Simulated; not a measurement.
Program: an electronic-structure code. Geometries: PBE0-D4/def2-TZVP. ΔE: electronic, gas phase. CBS: MP2 limit from def2 TZ/QZ plus the TZ coupled-cluster correction, frozen cores. DFT in def2-TZVPP. Elements past krypton have def2 core potentials. For Sb outer-core shells are correlated without core-valence functions, which leaves a few kJ/mol of doubt a bond. Each species was taken in one conformer, which may not be the lowest.

Reaction (formal exchange of groups at a B–C bond): `BCC(B)O` + `[CH3][SbH2]` → `[BH2][SbH][CH3]` + `BCCO`

(1) Is it downhill or uphill in electronic energy at CCSD(T)/CBS, and by how much? (Estimate.)

(2) What do these levels give: PBE0-D4, ωB97X-V, HF/def2-TZVPP, MP2/def2-TZVPP, SCS-MP2/def2-TZVPP, MP2/CBS(def2)? (An estimate is asked.)

Largest T1 diagnostic among the species: 0.015.

Results:

(1) Computed: Downhill: ΔE = -14.6 kJ/mol.

(2) The program gave: PBE0-D4 -11.5, ωB97X-V -7.8, HF/def2-TZVPP -15.5, MP2/def2-TZVPP -14.4, SCS-MP2/def2-TZVPP -13.5, MP2/CBS(def2) -16.7 kJ/mol.

Wall times of runs on species here: PBE0-D4/def2-TZVP vibrational analysis (3 runs), 37 to 74 s each. They ran on 2 threads of Intel Xeon 6975P-C (where recorded). Some shared hosts; development build.
